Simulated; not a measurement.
All-electron atom: V IV in [Ne] 3s1 3p6 3d2 4d1 (not the ground configuration).

All-electron calculation, non-relativistic Kohn-Sham, OLYP, spin-polarised, spherical densities, point nucleus; open shells are filled with parallel spins first. Program: a radial shooting solver on a logarithmic mesh with Libxc functionals.

Energy parts (eV):
total: -25546.433
kinetic: 25527.532
electron-nucleus: -59665.940
Hartree: 9785.487
exchange-correlation: -1193.512

Orbitals (lengths in bohr, moments of r in powers of bohr; r(90%) holds 90 % of the orbital's charge):
orbital,occ.,eigenvalue (eV),r(90%),<r^4>
1s up,1,-5376.387,0.120,0.00009309
1s down,1,-5375.860,0.120,0.00009309
2s up,1,-646.6778,0.482,0.02281
2s down,1,-645.1093,0.481,0.02255
2p up,3,-553.5818,0.451,0.01772
2p down,3,-552.2633,0.449,0.01747
3s up,1,-116.5926,1.37,1.495
3s down,0,-111.7553,1.38,1.574
3p up,3,-90.5600,1.46,1.921
3p down,3,-85.9038,1.49,2.092
3d up,2,-49.3518,1.71,3.732
3d down,0,-45.2228,1.83,4.792
4s up,0,-31.9928,3.52,64.99
4s down,0,-32.1941,3.40,58.01
4p up,0,-25.9169,3.94,102.9
4d up,1,-17.3868,4.95,256.7

The highest occupied level is 4d up at -17.387 eV. The configuration is held as typed, so some empty levels lie below it. The electron density at the nucleus is 8132 e/bohr^3. Virial ratio -V/T = 2.00074. Spin moment in Bohr magnetons: 4.

The run behind this took 0.14 s of wall time on one thread (processor not recorded).
